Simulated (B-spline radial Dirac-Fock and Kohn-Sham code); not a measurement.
## Compton profile of Po⁶⁺

System: polonium as Po⁶⁺ in the configuration 1s2 2s2 2p6 3s2 3p6 3d10 4s2 4p6 4d10 4f14 5s2 5p6 5d10.

Level of theory: the impulse approximation on Dirac-Fock densities; a radial atomic solver. pz is in atomic units of momentum; subshell profiles are per electron, for a selection of subshells; open shells are spread over both j values by their weights.

```csv
pz,J total,J 1s1/2,J 3p1/2,J 3p3/2,J 5d5/2
0,6.929,0.00852,0.0390,0.0425,0.193
0.28,6.903,0.00852,0.0390,0.0425,0.193
0.4,6.876,0.00852,0.0390,0.0425,0.193
0.57,6.819,0.00852,0.0390,0.0425,0.193
0.8,6.698,0.00852,0.0390,0.0425,0.192
1.1,6.445,0.00852,0.0390,0.0425,0.187
1.6,5.758,0.00852,0.0389,0.0425,0.161
2.3,4.534,0.00851,0.0388,0.0424,0.0994
3.2,3.369,0.00849,0.0385,0.0419,0.0354
4.5,2.600,0.00846,0.0375,0.0404,0.00708
6.4,1.868,0.00840,0.0343,0.0358,0.00507
9.1,1.106,0.00828,0.0264,0.0256,0.00230
13,0.6028,0.00804,0.0137,0.0114,0.000403
18,0.3274,0.00764,0.00421,0.00317,0.000309
26,0.1461,0.00682,0.00145,0.00178,0.000147
36,0.06456,0.00566,0.00131,0.00135,3.33e-05
51,0.02483,0.00400,0.000622,0.000472,3.72e-06
73,0.008948,0.00224,0.000159,8.62e-05,< 1e-6
```

J(0) = 6.929. The 5d5/2 subshell gives the largest part, 17 %.

Mean momentum ⟨p⟩ by subshell (a.u.): 1s1/2 94.3, 2s1/2 33.6, 2p1/2 44.0, 2p3/2 37.2, 3s1/2 16.9, 3p1/2 20.1, 3p3/2 18.1, 3d3/2 21.7, 3d5/2 21.0, 4s1/2 8.85, 4p1/2 9.96, 4p3/2 9.10, 4d3/2 10.2, 4d5/2 9.87, 4f5/2 10.5, 4f7/2 10.3, 5s1/2 4.01, 5p1/2 4.29, 5p3/2 3.90, 5d3/2 3.81, 5d5/2 3.68.

Values without a named source are computed, but for edge energies of neutral atoms, which are taken from tables.
